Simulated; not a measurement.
Tc(CF3)(CO)5 (TcC6O5F3). Total charge 0; singlet. Geometry PBE-D4/def2-SVP.

```xyz
15

Tc   -0.1315   -0.4210   -0.0384
C     0.5080    1.6975    0.1646
F     0.5715    2.3517   -1.0385
F     1.7637    1.8145    0.7051
F    -0.3020    2.4642    0.9553
C    -0.6593   -2.3230   -0.2404
O    -0.9619   -3.4338   -0.3607
C    -1.7333    0.0227    1.0625
O    -2.6535    0.2989    1.6990
C     1.5329   -0.6365   -1.1197
O     2.4988   -0.7362   -1.7406
C     0.9006   -0.7703    1.6335
O     1.4963   -0.9543    2.6028
C    -1.1275    0.1418   -1.6732
O    -1.7030    0.4838   -2.6113
```

In the def2 sets Tc takes a core potential, while STO-3G treats all electrons; there is no spin–orbit coupling.

**Question.** Estimate the orbital energies around the gap (eV) with HF/STO-3G, PBE-D4/def2-TZVP, r2SCAN-D4/def2-TZVP, r2SCANh-D4/def2-TZVP, PBE0-D4/def2-SVP.

**Answer.** 
| orbital | HF/STO-3G | PBE-D4/def2-TZVP | r2SCAN-D4/def2-TZVP | r2SCANh-D4/def2-TZVP | PBE0-D4/def2-SVP |
| --- | --- | --- | --- | --- | --- |
| HOMO−9 | -13.61 | -10.81 | -11.33 | -12.02 | -12.59 |
| HOMO−8 | -12.05 | -10.60 | -11.12 | -11.87 | -12.43 |
| HOMO−7 | -12.04 | -10.59 | -11.12 | -11.86 | -12.41 |
| HOMO−6 | -11.16 | -9.57 | -10.09 | -10.86 | -11.41 |
| HOMO−5 | -10.68 | -9.56 | -10.08 | -10.84 | -11.40 |
| HOMO−4 | -10.65 | -9.10 | -9.63 | -10.41 | -10.98 |
| HOMO−3 | -6.62 | -7.71 | -7.95 | -8.36 | -8.72 |
| HOMO−2 | -5.48 | -7.28 | -7.53 | -7.97 | -8.34 |
| HOMO−1 | -5.29 | -7.27 | -7.52 | -7.95 | -8.32 |
| HOMO | -5.29 | -7.08 | -7.39 | -7.89 | -8.26 |
| LUMO | 5.42 | -3.24 | -3.17 | -2.83 | -2.23 |
| LUMO+1 | 5.68 | -3.12 | -3.01 | -2.66 | -2.05 |
| LUMO+2 | 5.69 | -3.11 | -3.00 | -2.65 | -2.05 |
| LUMO+3 | 6.57 | -2.69 | -2.55 | -2.17 | -1.55 |
| LUMO+4 | 7.11 | -2.17 | -1.98 | -1.59 | -0.97 |
| LUMO+5 | 7.13 | -2.16 | -1.98 | -1.58 | -0.97 |

Cost: 5 timed runs behind this (inputs of 15 atoms) took 7 to 56 s of wall time each (median 19 s), on 4 threads of Intel Xeon at 2.5 GHz. Among them: PBE0-D4/def2-SVP single point, 14 s; PBE-D4/def2-TZVP single point, 19 s; r2SCAN-D4/def2-TZVP single point, 29 s; r2SCANh-D4/def2-TZVP single point, 56 s. Launch command: `dft run in.yaml --threads 4 --pin off --events-out ev --progress --plain --max-ram 9574MiB`. This isn't a like-for-like benchmark. The hosts were shared with other jobs. The program was a development build.
